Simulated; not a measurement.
The neodymium ion Nd4+, configuration [Xe] 4f2 (the NIST ground configuration).

Calculated with a radial shooting solver on a logarithmic mesh with Libxc functionals: Dirac Kohn-Sham, BLYP, spin-unpolarised, spherical densities, finite nucleus; open shells fill j = l - 1/2 first; Fermi nuclear charge, rms radius 4.9123 fm.

Energy parts (eV):
total: -261970.87
kinetic: 282520.22
electron-nucleus: -637236.44
Hartree: 98789.58
exchange-correlation: -6044.24

Orbitals (lengths in bohr, moments of r in powers of bohr; r(90%) holds 90 % of the orbital's charge):
orbital  occ.  eigenvalue (eV)   <1/r>      <r>  r(90%)
1s1/2       2        -43412.96   66.05  0.02363  0.0426
2s1/2       2        -7062.165   15.63   0.1005   0.156
2p1/2       2        -6684.536   15.62  0.08422   0.139
2p3/2       4        -6164.380   14.03  0.09063   0.147
3s1/2       2        -1574.066   5.662   0.2660   0.391
3p1/2       2        -1412.712   5.576   0.2557   0.384
3p3/2       4        -1308.935   5.180   0.2681   0.402
3d3/2       4        -1027.617   5.050   0.2395   0.375
3d5/2       6        -1005.196   4.950   0.2434   0.380
4s1/2       2        -354.0739   2.364   0.6048   0.868
4p1/2       2        -293.0086   2.261   0.6203   0.902
4p3/2       4        -270.1574   2.130   0.6479   0.941
4d3/2       4        -169.5352   1.918   0.6923    1.04
4d5/2       6        -165.4427   1.885   0.7019    1.05
4f5/2       2         -49.7653   1.415   0.8976    1.49
4f7/2       0         -49.2498   1.404   0.9047    1.50
5s1/2       2         -82.7134  0.9560    1.398    1.99
5p1/2       2         -64.9280  0.8621    1.534    2.21
5p3/2       4         -61.1503  0.8182    1.603    2.31

The highest occupied level is 4f5/2 at -49.765 eV. The density falls to 0.001 e/bohr^3 at r = 3.24 bohr. Summed over all electrons, <r^2> = 33.91 bohr^2, which gives a Langevin (diamagnetic) susceptibility term of -26.9 x 10^-6 cm^3/mol.

Run on one thread of a shared host, so times are rough (Arm Neoverse N1): 0.18 s of CPU time, 0.18 s wall, 14 iterations on 2189 mesh points.
